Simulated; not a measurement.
The numbers below are computed, except where a source is named.
Exchange energies: the exact (Fock) value of the Kohn-Sham orbitals and density-functional approximations, as 100 (|E| - |E exact|)/|E exact|, negative where the magnitude is too small. Species: Ca+ [Ar] 4s1; Ba [Xe] 6s2; Ca [Ar] 4s2; Rf2+ [Rn] 5f14 7s2; Zn+ [Ar] 3d10 4s1. Level of theory: non-relativistic Kohn-Sham, exchange-only LDA, spin-polarised, spherical densities, point nucleus (a radial shooting solver on a logarithmic mesh with Libxc functionals). Every spin shell is full or empty, so the densities are truly spherical. Functionals are evaluated on that one density, not self-consistently.

functional,Ca+,Ba,Ca,Rf2+,Zn+
exact (hartree),-34.9950,-188.909,-35.0987,-527.251,-69.1895
LDA,-7.36,-4.64,-7.34,-3.34,-5.65
PBE,-0.50,-0.41,-0.47,-0.30,-0.08
PBEsol,-3.26,-2.17,-3.24,-1.58,-2.36
RPBE,-0.03,-0.24,0.00,-0.20,+0.23
PW91,-0.07,+0.01,-0.04,+0.07,+0.36
PW86,+0.43,-0.23,+0.47,-0.44,+0.50
OPTX,+0.16,+1.34,+0.17,+2.23,+1.03
AM05,-6.53,-4.35,-6.52,-3.19,-5.12
G96,+0.14,+0.37,+0.14,+0.51,+0.64
TPSS,+0.17,-0.33,+0.18,-0.46,+0.32
revTPSS,-0.55,-0.93,-0.54,-0.86,-0.43
MS2,0.00,-0.62,+0.01,-0.66,-0.07
Tao-Mo,-0.23,-0.82,-0.22,-0.80,-0.27

Run times: 5 timed runs behind this needed 0.2 to 0.48 s of wall time each (median 0.25 s), on one thread (processor not recorded).
